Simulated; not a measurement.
Consider the cleavage of the Si–Sn bond: `N[SiH2][SnH3]` + `NCN` → `NCN[SiH2]N` + `[SnH4]`.

Gas-phase electronic energies from the program, PBE0-D4/def2-TZVP geometries. CBS: MP2 limit from def2 TZ/QZ plus the TZ coupled-cluster correction, frozen cores. Functionals use def2-TZVPP. B3LYP here is the variant with VWN-RPA as its local correlation; programs differ in this. def2 core potentials past Kr. For Sn outer-core shells are correlated without core-valence functions, which leaves a few kJ/mol of doubt a bond. Each species was taken in one conformer, which may not be the lowest.

`N[SiH2][SnH3]`:

Cartesian coordinates in Å:
```
N -0.609 0.695 -1.625
Si -0.809 -0.453 -0.355
Sn 1.124 -0.151 1.302
H -0.450 1.665 -1.404
H -1.158 0.606 -2.466
H -0.766 -1.808 -0.966
H -2.096 -0.366 0.402
H 1.315 1.504 1.696
H 2.608 -0.697 0.656
H 0.842 -0.996 2.761
```

`NCN`:

```xyz
9

N    -0.246    0.074    1.316
C     0.507    0.030    0.089
N    -0.316    0.164   -1.108
H    -0.884    0.861    1.292
H    -0.808   -0.761    1.425
H     1.107   -0.890    0.111
H     1.211    0.868    0.086
H     0.258    0.344   -1.923
H    -0.831   -0.691   -1.288
```

`NCN[SiH2]N`:

```xyz
14

N    -1.149    1.167   -1.930
C    -0.951    0.695   -0.574
N     0.443    0.453   -0.340
Si    1.098   -0.891    0.500
N     0.939   -1.026    2.205
H    -0.905    0.440   -2.592
H    -2.115    1.428   -2.088
H    -1.362    1.464    0.095
H    -1.485   -0.241   -0.341
H     1.022    1.248   -0.565
H     0.410   -2.103   -0.018
H     2.550   -0.836    0.198
H     1.400   -0.389    2.834
H     0.104   -1.409    2.616
```

`[SnH4]`:

Z-matrix (Å, degrees):
```
Sn
H 1 1.704
H 1 1.704 2 109.5
H 1 1.704 2 109.5 3 -120.0
H 1 1.704 2 109.5 3 120.0
```

```csv
level,ΔE (kcal/mol),difference from CCSD(T)/CBS
PBE-D4,-7.5,2.1
r2SCAN-D4,-10.1,-0.5
PBE0-D4,-8.4,1.2
B3LYP-D4,-10.5,-0.9
ωB97X-V,-10.8,-1.2
ωB97M-V,-11.4,-1.8
B2PLYP,-10.9,-1.3
PBE,-7.1,2.5
r2SCAN,-9.9,-0.3
PBE0,-8.1,1.5
B3LYP,-9.9,-0.3
HF/def2-TZVPP,-12.9,-3.3
MP2/def2-TZVPP,-11.6,-2.0
SCS-MP2/def2-TZVPP,-12.0,-2.4
CCSD/def2-TZVPP,-11.2,-1.6
CCSD(T)/def2-TZVPP,-11.1,-1.5
HF/def2-QZVPP,-13.1,-3.5
MP2/def2-QZVPP,-10.8,-1.2
SCS-MP2/def2-QZVPP,-11.3,-1.7
HF/CBS(def2),-13.1,-3.5
MP2/CBS(def2),-10.1,-0.5
CCSD/CBS(def2),-9.7,-0.1
CCSD(T)/CBS,-9.6,0
```

Largest T1 diagnostic among the species: 0.013.

From PBE to PBE0 (25 % exact exchange), in def2-TZVPP and without D4, ΔE moves by −1.0 kcal/mol. In def2-TZVPP, CCSD(T) changes the Hartree–Fock value by +1.8 kcal/mol (the triples alone add +0.1 kcal/mol) and MP2 changes it by +1.4 kcal/mol.

CCSD(T)/CBS has its own doubt, a few kJ/mol and more with outer-core shells, so smaller differences from it don't rank the levels.

Wall times of runs on species here (5 to 14 atoms): PBE-D4/def2-TZVPP single point (4 runs), 0.71 to 4 s each; B3LYP-D4/def2-TZVPP single point (4 runs), 0.8 to 7 s each; r2SCAN-D4/def2-TZVPP single point (4 runs), 1.1 to 8 s each; wB97M-V/def2-TZVPP single point (4 runs), 3.3 to 20 s each; MP2/def2-QZVPP single point (3 runs), 14 to 30 s each; CCSD(T)/def2-TZVPP single point (4 runs), 4.3 s to 4.5 min each. They ran on 2 to 4 threads of various AMD EPYC and Arm Neoverse processors. The hosts were shared, so the times are rough. The program was a development build.
